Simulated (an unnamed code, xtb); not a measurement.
GFN2-xTB against PBE0-D3(BJ) for [GeO2F]−, multiplicity 1. Each level is taken at its own relaxed geometries (xtb for GFN2-xTB; the unnamed code for the rest; where no basis is named, def2-TZVPD; DFT functionals carry a dispersion term only where D3 is named).

The structure compared is the lowest at PBE0-D3(BJ) among those that both levels reach and that pass the checks made (modes over 15 cm⁻¹, clear bonding, no singlet with degenerate open orbitals and, where defined, T1 under 0.022 for singlets or 0.03 for open shells and <S²> within 0.1 of the pure value). Its geometry at PBE0-D3(BJ):

```xyz
4

Ge     0.0822     0.1425     0.0000
O      1.7132    -0.1488     0.0000
O     -0.9855     1.4093     0.0000
F     -0.8100    -1.4029     0.0001
```
Charge -1, spin multiplicity 1.

```csv
quantity,GFN2-xTB,PBE0-D3(BJ),GFN2-xTB − PBE0-D3(BJ)
mean F–Ge bond (Å),1.866,1.784,+0.081
mean O–Ge bond (Å),1.599,1.657,-0.057
highest mode (cm⁻¹),910,977,-66
harmonic zero-point energy (kcal/mol),3.92,4.65,-0.74
```

The ab initio and DFT runs are restricted. Only some starts were tried; other isomers or loose complexes may lie lower. Modes are matched by rank, not by symmetry. 

PBE0-D3(BJ) is itself an approximate functional, so these are differences between two approximations. Differences are taken before rounding.
Bonds are judged by distance (1.2 times the sum of covalent radii, 1.32 for bridging hydrogen, 1.5 where pieces are held stiffly; atoms across a flat four-ring of two O, N, S or halogen bridges, and doubly bridged s-block atoms, are not joined).
